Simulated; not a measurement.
Kr I, configuration [Ar] 3d10 4s2 4p5.75 5s0.25 (fractional occupations, a model configuration).

Calculated with a radial shooting solver on a logarithmic mesh with Libxc functionals: Dirac Kohn-Sham, PBE, spin-unpolarised, spherical densities, finite nucleus; open shells fill j = l - 1/2 first; Fermi nuclear charge, rms radius 4.1884 fm.

Energy parts (hartree):
total: -2790.37481
kinetic: 2865.46606
electron-nucleus: -6740.14980
Hartree: 1180.83761
exchange-correlation: -96.52867

Orbitals (lengths in bohr, moments of r in powers of bohr):
orbital  occ.  eigenvalue (hartree)      <r>  small-component weight
1s1/2       2             -520.1806  0.04149                1.71e-02
2s1/2       2             -68.54288   0.1832                3.39e-03
2p1/2       2             -61.94693   0.1573                3.39e-03
2p3/2       4             -59.96872   0.1613                3.30e-03
3s1/2       2              -9.75658   0.5302                8.30e-04
3p1/2       2              -7.42753   0.5334                7.78e-04
3p3/2       4              -7.13661   0.5439                7.55e-04
3d3/2       4              -3.07891   0.5535                6.36e-04
3d5/2       6              -3.03104   0.5574                6.30e-04
4s1/2       2              -0.89994    1.564                1.32e-04
4p1/2       2              -0.40409    1.888                9.21e-05
4p3/2    3.75              -0.38005    1.933                8.81e-05
5s1/2    0.25              -0.04125    6.599                6.93e-06

The highest occupied level is 5s1/2 at -1.122 eV. The electron density at the nucleus is 4.941e+04 e/bohr^3. The density falls to 0.001 e/bohr^3 at r = 4.05 bohr.

Run time: the run behind this took 0.1 s of wall time on one thread (processor not recorded).
